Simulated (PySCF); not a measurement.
# Structure elucidation problem

The spectra below were simulated for a compound C₉H₇N.

1H NMR (300 MHz, computed): δ 6.61 (m, 2H), 6.47 (m, 2H), 4.74 (s, 2H), 1.42 (s, 1H).

13C{1H} NMR (computed): δ 123.7 (CH), 115.9 (CH), 78.7 (C), 76.3 (C), 76.0 (CH), 73.3 (C), 41.6 (CH2).

One computed conformer, no solvent model, non-relativistic, fast rotation and ring inversion assumed for equivalent nuclei. Geometry from GFN2-xTB; GIAO PBE0/pcSseg-1 shieldings; PySCF 2.14.0 with density-fitted response routines.

References, each an isolated molecule treated in the same way: 1H (σref 31.72), 13C (σref 186.93) vs TMS.

Which of these isomers gave the spectra?
A. C=Cc1ccccc1C#N
B. N#CC#CC1=CCC=CC1
C. C#CC#CCn1cccc1
D. C=C=CC#Cn1cccc1

Results:

C. 

1. Rings plus π bonds: 7 (1 ring in the answer).
2. 7 carbon signals for 9 carbons: some carbons are equivalent by symmetry or fast rotation.
3. Carbon types of the structure: 3 × C, 5 × CH, 1 × CH2, which accounts for all hydrogens.
4. δC 123.7: aromatic CH next to a ring nitrogen.
5. δC 115.9: aromatic CH.
6. δC 78.7, 76.3, 73.3: alkyne carbon; the triple bond shields along its axis, which puts it between sp3 and sp2 carbons.
7. δC 76.0: terminal alkyne carbon; sp carbons lie upfield of alkene carbons because the cylindrical π system leaves one tensor component strongly shielded.
8. δC 41.6: propargylic sp3 CH2 bonded to N; pulled downfield by the heteroatom.

The others: C=Cc1ccccc1C#N would give 9 carbon signals, not 7; N#CC#CC1=CCC=CC1 would give 9 carbon signals, not 7; C=C=CC#Cn1cccc1 has carbons computed at 230.9, 127.7, 117.2, 95.5, 82.1, 79.6, 65.7.

Shifts are as computed. Against solution values, carbons near 30 ppm lie about +3 ppm off and those near 130 ppm about +5 ppm. Of 1211 compounds with measured shifts, 218 miss one by over three times the rms of a fit or turn the order of signals round; such compounds aren't used in these exercises. Multiplicities follow the n + 1 count of equivalent neighbours, as no J values were calculated; m marks all less simple cases, F and P coupling included.

Cost: 4 timed runs behind this (PBE0/pcSseg-1 NMR shielding; inputs of 17 atoms) took 33 to 78 s of wall time each, on one thread of Arm Neoverse N1 or Arm Neoverse V1 (where recorded). Some hosts were shared with other jobs.
